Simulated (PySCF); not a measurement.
Someone meant to run BLYP/cc-pVDZ (PySCF) on HBe (SMILES [BeH+]), charge +1, singlet, geometry from GFN2-xTB (such geometries of metal compounds can be far from the true shape).

Here is a job for PySCF.
```python
from pyscf import gto, scf, dft

mol = gto.M(
    atom='''
Be   -0.000000   -0.000000   -0.279547
H     0.000000    0.000000    1.118188
''',
    basis='cc-pvdz',
    spin=0,
    verbose=3,
)

mf = dft.RKS(mol)
mf.xc = 'blyp'
mf.kernel()
```

It wrote (shortened):

```
Traceback (most recent call last):
  File "input.py", line 3, in <module>
  File "site-packages/pyscf/gto/mole.py", line 119, in M
  File "site-packages/pyscf/gto/mole.py", line 2604, in build
  File "site-packages/pyscf/gto/mole.py", line 2392, in nelec
RuntimeError: Electron number 5 and spin 0 are not consistent
Note mol.spin = 2S = Nalpha - Nbeta, not 2S+1
```

Question: Why isn't this the intended calculation, and what should change?

Answer: The charge was left out. The run stops with an error: `RuntimeError: Electron number 5 and spin 0 are not consistent`. Mend: charge=1.
```diff
     basis='cc-pvdz',
+    charge=1,
     spin=0,
```
The mended run converges to -14.93409 Eh.
